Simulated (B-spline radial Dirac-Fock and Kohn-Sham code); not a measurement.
# Es⁴⁺: non-radiative channels of the M5 vacancy

System: einsteinium as Es⁴⁺ in the configuration [Rn] 5f9, inside a Watson sphere of charge -4 and radius 1.6 Å (a model of the Madelung potential; inside it an electron's potential energy is raised by 36.0 eV).

The run's input, task.json:

```json
{"items": [{
  "Z": 99,
  "q": 4,
  "cfg": [[1, 0, 2], [2, 0, 2], [2, 1, 6], [3, 0, 2], [3, 1, 6], [3, 2, 10], [4, 0, 2], [4, 1, 6], [4, 2, 10], [4, 3, 14], [5, 0, 2], [5, 1, 6], [5, 2, 10], [5, 3, 9], [6, 0, 2], [6, 1, 6]],
  "A": 252,
  "rrms": 5.8505,
  "watson": [-4, 1.6],
  "do": ["binding", "quiet", "decay"],
  "holes": ["K", "L1", "L2", "L3", "M1", "M2", "M3", "M4", "M5", "N1", "N2", "N3", "N4", "N5", "N6", "N7"]
}]}
```

Launch: `python xray_run.py task.json out`

Model: independent-particle radiative and Coulomb Auger rates from relativistic LDA hole-state orbitals, with Dirac-Fock energies. Program: a radial atomic solver. Kinetic energies are configuration averages from the vacuum level; the two-hole energies are estimated from single-hole states.

| transition | kinetic energy (eV) | width (meV) | share (%) |
| --- | --- | --- | --- |
| M5-N1N5 | 1449.2 | 130 | 3.0 |
| M5-N2N5 | 1642.6 | 130 | 3.1 |
| M5-N1N7 | 1869.1 | 77.5 | 1.8 |
| M5-N3N5 | 2002.0 | 182 | 4.3 |
| M5-N4N5 | 2304.5 | 266 | 6.2 |
| M5-N5N5 | 2368.9 | 290 | 6.8 |
| M5-N4N7 | 2726.1 | 164 | 3.9 |
| M5-N5N6 | 2773.0 | 257 | 6.0 |
| M5-N5N7 | 2792.6 | 418 | 9.8 |
| M5-N6N7 | 3193.7 | 752 | 17.6 |
| M5-N5O4 | 3209.8 | 54.7 | 1.3 |
| M5-N7N7 | 3211.9 | 511 | 12.0 |
| M5-N5O5 | 3224.3 | 99.8 | 2.3 |
| M5-N7O5 | 3646.8 | 66.7 | 1.6 |
| M5-N7O6 | 3782.0 | 54.8 | 1.3 |
| M5-N7O7 | 3784.3 | 67.9 | 1.6 |

The listed channels hold 83 % of the non-radiative rate. Summed by principal shells, of 4.26 eV in all: MNN 79.3 %, MNO 18.7 %, MOO 1.2 %, MNP 0.7 %.

Values without a named source are computed, but for edge energies of neutral atoms, which are taken from tables.
